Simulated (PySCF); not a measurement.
# Assignment exercise: C$_{5}$H$_{6}$N$_{2}$

Atoms are numbered as in `[NH2:1][c:2]1[cH:3][cH:4][cH:5][n:6][cH:7]1`. Hydrogens are named by the atom that carries them.

- shieldings: GIAO PBE0/pcSseg-1
- GFN2-xTB geometry
- program: PySCF 2.14
- gas phase, fast rotation and ring inversion assumed for equivalent nuclei, single conformer, non-relativistic

References, each an isolated molecule treated in the same way: 13C, 1H vs TMS.

(1) Assign these signals to the numbered atoms. 13C{1H} NMR (computed): δ 147.0 (C), 144.1 (CH), 139.6 (CH), 128.5 (CH), 122.8 (CH).

(2) Assign these signals to the numbered atoms. 1H NMR (400 MHz, computed): δ 8.29 (s, 1H), 8.24 (d, 1H), 7.18 (m, 1H), 6.94 (d, 1H), 3.36 (br s, 2H).

## Answers

(1) 
```tsv
δ (ppm)	atoms	environment	reason
147.0	C2	aromatic carbon bearing nitrogen	the electronegative substituent deshields the carbon that carries it
144.1	C5	aromatic CH next to a ring nitrogen	the adjacent pyridine-type nitrogen withdraws density from it
139.6	C7	aromatic CH next to a ring nitrogen	–
128.5	C4	aromatic CH	the aromatic region
122.8	C3	aromatic CH	–
```

(2) 
```tsv
δ (ppm)	atoms	environment	reason
8.29	H(C7)	hydrogen on an aromatic CH next to a ring nitrogen	ring current plus the neighbouring ring nitrogen
8.24	H(C5)	hydrogen on an aromatic CH next to a ring nitrogen	–
7.18	H(C4)	hydrogen on an aromatic CH	ring-current deshielding
6.94	H(C3)	hydrogen on an aromatic CH	–
3.36	H(N1)	hydrogen on an aniline-type nitrogen	labile proton, position sensitive to the medium
```

H(C7) and H(C5) lie closer than the usual error of such a calculation, so a measured spectrum could show them in the other order.

OH/NH shifts are gas-phase values; hydrogen bonding in solution moves them, usually downfield. Shifts are as computed. Against solution values, carbons near 30 ppm lie about +3 ppm off and those near 130 ppm about +5 ppm. Of 246 compounds with measured shifts, 49 miss one by over three times the rms of a fit or turn the order of signals round; such compounds aren't used in these exercises. Multiplicities follow the n + 1 count of equivalent neighbours, as no J values were calculated; m marks all less simple cases, F and P coupling included.

Timing: the PBE0/pcSseg-1 NMR shielding run behind this (13 atoms in its input) took 15 s of wall time on one thread (processor not recorded).
